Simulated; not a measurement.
All-electron atom: the manganese ion Mn24+ in 1s1.

All-electron calculation, Dirac Kohn-Sham, BLYP, spin-unpolarised, spherical densities, finite nucleus; Fermi nuclear charge, rms radius 3.7057 fm. Program: a radial shooting solver on a logarithmic mesh with Libxc functionals.

Energy parts (Ry):
total: -627.59687
kinetic: 638.30494
electron-nucleus: -1268.58444
Hartree: 15.77368
exchange-correlation: -13.09105

Orbitals (lengths in bohr, moments of r in powers of bohr; <r^-3> diverges for s and p1/2; r(max) is where P^2 peaks):
orbital	occ.	eigenvalue (Ry)	<r^-3>	<r>	r(max)	<r^2>
1s1/2	1	-615.1741	-	0.05953	0.03937	0.004744

The highest occupied level is 1s1/2 at -8369.9 eV. Summed over all electrons, <r^2> = 0.004744 bohr^2, which gives a Langevin (diamagnetic) susceptibility term of -0.00376 x 10^-6 cm^3/mol. The electron density at the nucleus is 6168 e/bohr^3.

The calculation behind this took 0.02 s of wall time on one thread (processor not recorded).
